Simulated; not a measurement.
Reactions of AlH₅O₂Si (`[OH][AlH][SiH2]O`).

Program: an electronic-structure code. Geometries: PBE0-D4/def2-TZVP. ΔE: electronic, gas phase. CCSD(T)/CBS adds triple-zeta CCSD(T) − MP2 to the extrapolated MP2 energy (def2 sets, frozen cores). This one scheme is used for every species. Functionals use def2-TZVPP. B3LYP here is the variant with VWN-RPA as its local correlation; programs differ in this. def2 core potentials past Kr. For Ge, I outer-core shells are correlated without core-valence functions, which leaves a few kJ/mol of doubt a bond. Scalar relativity is left out up to krypton. One conformer a species, not always the lowest.

| reaction | CCSD(T)/CBS(def2) (kJ/mol) |
| --- | --- |
| `[OH][AlH][SiH2]O` + `[BH2][GeH2][PH2]` → `[OH][AlH][SiH2]P` + `[BH2][GeH2][OH]` | ? |
| `[OH][AlH][SiH2]O` + H–F → `O[SiH2][AlH][F]` + H₂O | ? |
| `[OH][AlH][SiH2]O` + CH₃NH₂ → `C[NH][AlH][OH]` + `O[SiH3]` | -104 |
| `[OH][AlH][SiH2]O` + HI → `[OH][AlH][I]` + `O[SiH3]` | -174 |
| `[OH][AlH][SiH2]O` + NH₃ → `[NH2][AlH][OH]` + `O[SiH3]` | -106 |
| `[OH][AlH][SiH2]O` + `[NH2][ZnH]` → `O[SiH2][NH][ZnH]` + `[OH][AlH2]` | -105 |
| `[OH][AlH][SiH2]O` + HCl → `O[SiH2][AlH][Cl]` + H₂O | ? |
| `[OH][AlH][SiH2]O` + `[OH][GeH3]` → `O[SiH2][O][GeH3]` + `[OH][AlH2]` | -143 |
| `[OH][AlH][SiH2]O` + `C=N[SiH2]Cl` → `C=N[SiH2][SiH2]O` + `[OH][AlH][Cl]` | -66 |
| `[OH][AlH][SiH2]O` + `O[Si](O)(F)N[SiH2]F` → `O[SiH2][Al]([OH])[OH]` + `O[SiH](F)N[SiH2]F` | -29 |

Question: Fill in the missing values. (An estimate is asked.)

Answer: the program gave: `[OH][AlH][SiH2]O` + `[BH2][GeH2][PH2]` → `[OH][AlH][SiH2]P` + `[BH2][GeH2][OH]`: +51.1 kJ/mol; `[OH][AlH][SiH2]O` + H–F → `O[SiH2][AlH][F]` + H₂O: -51.4 kJ/mol; `[OH][AlH][SiH2]O` + HCl → `O[SiH2][AlH][Cl]` + H₂O: -36.2 kJ/mol.

Largest T1 diagnostic: 0.016, for `[NH2][ZnH]`.

Wall times of runs on species here (2 to 12 atoms): PBE0-D4/def2-TZVPP single point (27 runs), 0.15 to 12 s each on 2 to 4 threads, plus one NVIDIA H100 GPU for 2 of the runs; PBE0-D4/def2-TZVP vibrational analysis (23 runs), 0.8 s to 3.2 min each on 2 to 4 threads. They ran on various AMD EPYC, Arm Neoverse and Intel Xeon processors (where recorded). Some hosts and some GPUs were shared, and the program was a development build.
